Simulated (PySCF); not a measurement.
## Telling isomers of C₈H₁₁N apart by NMR

All values are calculated (PySCF): shieldings: GIAO PBE0/pcSseg-1, PBE0-D3(BJ)/def2-SVP structure. Non-relativistic Hamiltonian, no solvent model, one averaged value for each set of equivalent atoms, single conformer.

Scale: ¹H (σref 31.27) and ¹³C (σref 184.41) against TMS (reference shieldings calculated alike). Where no couplings were computed, multiplicities follow the n + 1 count of equivalent neighbours, and m marks all less simple cases (inequivalent or close neighbours, rings, F or P nearby). Shifts are as computed. Against solution values, carbons near 30 ppm lie about +2 ppm off and those near 130 ppm about +5 ppm. Of 1211 compounds with measured shifts, 218 miss one by over three times the rms of a fit or turn the order of signals round; such compounds aren't used in these exercises.

(1) Tabulate the signals of `CC(C)c1ccccn1`, `N#C[C@@H]1C[C@@H]2CC[C@H]1C2` and their relative energies.

(2) What is the quickest way to tell CC(C)c1ccccn1 from N#C[C@@H]1C[C@@H]2CC[C@H]1C2?

Answers

(1) 
```tsv
SMILES	carbon types	δC	δH	E rel. (kcal/mol)
CC(C)c1ccccn1	1×C 5×CH 2×CH3	173.6, 155.7, 141.7, 126.9, 125.9, 40.3, 25.2	8.73 (d, 1H), 7.62 (m, 1H), 7.09 (d, 1H), 7.05 (m, 1H), 2.56 (sept, 1H), 1.33 (d, 6H)	0.0
N#C[C@@H]1C[C@@H]2CC[C@H]1C2	1×C 3×CH 4×CH2	127.6, 42.9, 40.6, 39.0, 38.4, 31.3, 31.2, 26.7	2.27 (m, 1H), 2.12 (m, 1H), 2.00 (m, 1H), 1.95 (m, 1H), 1.80 (m, 1H), 1.53 (m, 1H), 1.42 (m, 1H), 1.25 (m, 1H), 1.24 (m, 1H), 1.21 (m, 1H), 1.06 (m, 1H)	9.2
```

Energies are electronic energies at PBE0/pcSseg-1 on these geometries, without zero-point or thermal terms, each for the one conformer computed, which needn't be the lowest.

(2) Count the carbon signals: 7 against 8. The first has an aromatic CH next to a ring nitrogen at 155.7 ppm, the second an sp3 CH2 in a ring at 40.6 ppm. Their most deshielded carbons lie at 173.6 and 127.6 ppm. In the proton spectra the most deshielded non-exchanging signals are 8.73 (d, 1H) and 2.27 (m, 1H).

Cost: of two timed runs behind this (PBE0/pcSseg-1 NMR shielding; inputs of 20 atoms), the shorter took 32 s of wall time and the longer 39 s, on one thread (processor not recorded).
